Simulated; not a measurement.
Correlation energies from several functionals, in hartree. Species: Re [Xe] 4f14 5d5 6s2; No [Rn] 5f14 7s2. All-electron calculation, non-relativistic Kohn-Sham, exchange-only LDA, spin-polarised, spherical densities, point nucleus. Program: a radial shooting solver on a logarithmic mesh with Libxc functionals. Every spin shell is full or empty, so the densities are truly spherical. Functionals are evaluated on that one density, not self-consistently.

functional       Re       No
PW92        -7.6626  -10.970
VWN5        -7.6949  -11.012
PZ          -7.6624  -10.984
Wigner      -3.9430  -5.5265
PBEsol      -5.0159  -7.3586
LYP         -3.9885  -5.6494
P86         -5.0345  -7.4012
PW91        -4.8015  -7.0680
revTPSS     -4.5078  -6.6570
SCAN        -4.5354  -6.6880
r2SCAN      -4.5528  -6.6944
B95         -5.5374  -8.2676

Cost: of two timed runs behind this, the shorter needed 0.29 s of wall time and the longer 0.33 s, on one thread (processor not recorded).
